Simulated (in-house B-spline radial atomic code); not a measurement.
# Binding energies in U⁶⁺

NIST's tabulated ground configuration is [Xe] 4f14 5d10 6s2 6p6; each binding energy is the energy of the ion with one electron taken from that subshell, relaxed, less that of the parent. Level of theory: Dirac-Hartree-Fock, average of configuration, Fermi nucleus of rms radius 5.8571 fm; calculated with a radial B-spline atomic code at the basis-set limit. Energies include first-order Breit, QED and recoil terms.

```csv
subshell,X-ray name,binding energy (eV),-ε (eV),relaxation (eV)
1s,K,115677,116514.8,101.5
2s,L1,21850.8,22012.0,59.4
2p3/2,L3,17253.5,17370.7,59.1
3s,M1,5645.2,5699.0,32.1
3p1/2,M2,5276.9,5331.4,33.7
3p3/2,M3,4398,4439.6,30.4
3d3/2,M4,3817.7,3859.7,34.1
3d5/2,M5,3641.8,3680.1,33.0
4s,N1,1536.3,1554.8,13.3
4p1/2,N2,1369.8,1388.0,13.5
4p3/2,N3,1138.5,1152.5,11.7
4d3/2,N4,872.4,885.5,12.0
4d5/2,N5,829.8,841.9,11.5
4f5/2,N6,478,490.0,12.3
4f7/2,N7,467.3,478.8,12.0
5s,O1,413.1,418.3,4.1
5p1/2,O2,345.9,350.7,3.9
5p3/2,O3,291.1,294.7,3.3
5d3/2,O4,188.3,191.2,2.8
5d5/2,O5,179.9,182.5,2.7
6s,P1,124.3,125.2,0.6
6p1/2,P2,100.4,101.2,0.6
6p3/2,P3,88.45,88.94,0.44
```

Relaxation = -ε minus the binding energy without Breit, QED and recoil terms.

Emission lines follow as differences of binding energies, with λ = 12398.42 eV·Å / E:

```csv
line,holes,energy (eV),wavelength (Å)
K-L3,1s → 2p3/2,98423.8,0.12597
K-M3,1s → 3p3/2,111279.3,0.11142
L3-M5,2p3/2 → 3d5/2,13611.7,0.91086
L1-M3,2s → 3p3/2,17452.8,0.7104
L3-M1,2p3/2 → 3s,11608.3,1.0681
M5-N7,3d5/2 → 4f7/2,3174.5,3.9056
M4-N6,3d3/2 → 4f5/2,3339.7,3.7124
```

(1) What screening constant σ does Moseley's law, E = (3/4)·13.6057 eV·(Z - σ)², need for K-L3?

Moseley's non-relativistic formula needs a falling, then negative, screening constant for heavy elements, because relativity binds the 1s electron more strongly than the formula allows.

(2) What does it cost to remove both a 4p3/2 and a 4p1/2 electron?

(3) What does it cost to remove both a 1s and a 4p1/2 electron?

(4) What does it cost to remove both a 4p3/2 and a 5d5/2 electron?

## Answers

(1) σ = -6.21.

(2) 2552.7 eV, which is 44.36 eV more than the two single binding energies together.

(3) 117120 eV, which is 75.69 eV more than the two single binding energies together.

(4) 1344.3 eV, which is 25.82 eV more than the two single binding energies together.

Cost: 38 timed runs behind this took 1.1 to 1.6 s of wall time each (median 1.1 s), on one thread (processor not recorded).
